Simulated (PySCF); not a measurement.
## Partial charges of `CCCC[P@](C)(=O)CC`

Compound: C₇H₁₇OP.
Numbering: `[CH3:1][CH2:2][CH2:3][CH2:4][P@:5]([CH3:6])(=[O:7])[CH2:8][CH3:9]` (hydrogens: H10, H11, H12 on C1; H13, H14 on C2; H15, H16 on C3; H17, H18 on C4; H19, H20, H21 on C6; H22, H23 on C8; H24, H25, H26 on C9)

Structure used (GFN2-xTB), in Å, numbered top down from 1:
```xyz
26
C7H17OP angstrom
C      4.1159    0.1090    0.0094
C      2.8219    0.1117    0.8144
C      1.5929    0.0997   -0.0917
C      0.2917    0.0922    0.7000
P     -1.1362    0.2684   -0.4541
C     -1.2543   -1.3287   -1.3509
O     -1.0247    1.4229   -1.3548
C     -2.6147    0.3393    0.6508
C     -3.8762    0.5218   -0.1785
H      4.9782    0.1104    0.6721
H      4.1694    0.9894   -0.6268
H      4.1704   -0.7740   -0.6241
H      2.7914    0.9984    1.4517
H      2.7969   -0.7659    1.4660
H      1.5982    0.9816   -0.7366
H      1.6337   -0.7808   -0.7378
H      0.1951   -0.8144    1.2983
H      0.2596    0.9550    1.3717
H     -1.3088   -2.1775   -0.6766
H     -0.3818   -1.4158   -1.9949
H     -2.1390   -1.2944   -1.9829
H     -2.6711   -0.5507    1.2775
H     -2.4643    1.2097    1.2953
H     -3.7212    1.3230   -0.8990
H     -4.1210   -0.3878   -0.7230
H     -4.7230    0.7802    0.4546
```

Density: PBE0/pcSseg-1 (PySCF); schemes: Mulliken, IAO, Hirshfeld and ESP-fitted. The structure is a single GFN2-xTB conformer in the gas phase; no vibrational or solvent corrections.

Problem. Tabulate the Mulliken, IAO, Hirshfeld and ESP-fitted charges.

Solution. In e; atoms taken as equivalent share a row and are averaged (×n: the atom named and its like, n in all):

```csv
atom,environment,Mulliken,IAO,Hirshfeld,ESP-fitted
C1,methyl carbon,-0.256,-0.417,-0.116,-0.483
C2,chain CH2 carbon,-0.259,-0.243,-0.064,+0.125
C3,chain CH2 carbon,-0.268,-0.250,-0.067,+0.394
C4,sp3 carbon bound to phosphorus,-0.441,-0.510,-0.113,-0.699
P5,phosphoryl phosphorus,+0.829,+1.521,+0.440,+1.028
C6,sp3 carbon bound to phosphorus,-0.487,-0.692,-0.164,-0.688
O7,phosphoryl oxygen,-0.615,-0.939,-0.407,-0.687
C8,sp3 carbon bound to phosphorus,-0.475,-0.508,-0.112,-0.090
C9,methyl carbon,-0.276,-0.419,-0.117,-0.258
H10/H11/H12,methyl hydrogen,+0.111,+0.138,+0.040,+0.114
H13,methylene hydrogen,+0.117,+0.129,+0.037,-0.002
H14,methylene hydrogen,+0.110,+0.125,+0.034,-0.013
H15,methylene hydrogen,+0.148,+0.148,+0.039,-0.040
H16,methylene hydrogen,+0.120,+0.123,+0.035,-0.052
H17,methylene hydrogen,+0.137,+0.141,+0.040,+0.133
H18,methylene hydrogen,+0.152,+0.149,+0.047,+0.141
H19/H20/H21,methyl hydrogen,+0.152,+0.163,+0.051,+0.181
H22,methylene hydrogen,+0.138,+0.144,+0.041,+0.026
H23,methylene hydrogen,+0.155,+0.153,+0.048,+0.053
H24/H25/H26,methyl hydrogen,+0.127,+0.147,+0.042,+0.076
```

Mean size of the charges over all atoms: IAO 0.306 e, Mulliken 0.237 e, ESP-fitted 0.232 e, Hirshfeld 0.089 e. Each set sums to the total charge, 0, to within 0.001 e. The IAO scheme counts the electrons in orthogonalised intrinsic atomic orbitals, a minimal basis polarised so that it spans the occupied orbitals exactly.

Some averages cover members that differ in this geometry: H24/H25/H26, Mulliken +0.114 to +0.142; H10/H11/H12, ESP-fitted +0.103 to +0.128 e.

Lowest charge. The schemes don't all agree: Mulliken O7 (-0.615); IAO O7 (-0.939); Hirshfeld O7 (-0.407); ESP-fitted C4 (-0.699).

Highest charge. All schemes agree: Mulliken P5 (+0.829); IAO P5 (+1.521); Hirshfeld P5 (+0.440); ESP-fitted P5 (+1.028).

Problem. How closely do the schemes follow one another over all atoms?

Solution. Correlation coefficient and root-mean-square difference: IAO with Hirshfeld 0.98, 0.308 e; Mulliken with IAO 0.98, 0.162 e; Mulliken with Hirshfeld 0.94, 0.176 e; IAO with ESP-fitted 0.87, 0.219 e; Hirshfeld with ESP-fitted 0.85, 0.244 e; Mulliken with ESP-fitted 0.82, 0.202 e.

Problem. Sum the charges by element, for elements with more than one atom.

Solution. 
```csv
element,atoms,Mulliken,IAO,Hirshfeld,ESP-fitted
C,7,-2.461,-3.039,-0.752,-1.699
H,17,+2.247,+2.457,+0.720,+1.358
```

The run behind these numbers computed NMR shieldings as well. Time: 81 s of wall time (grids of density and orbitals included); peak memory 1.2 GiB. Hardware: Arm Neoverse V1, one thread, on a shared host.
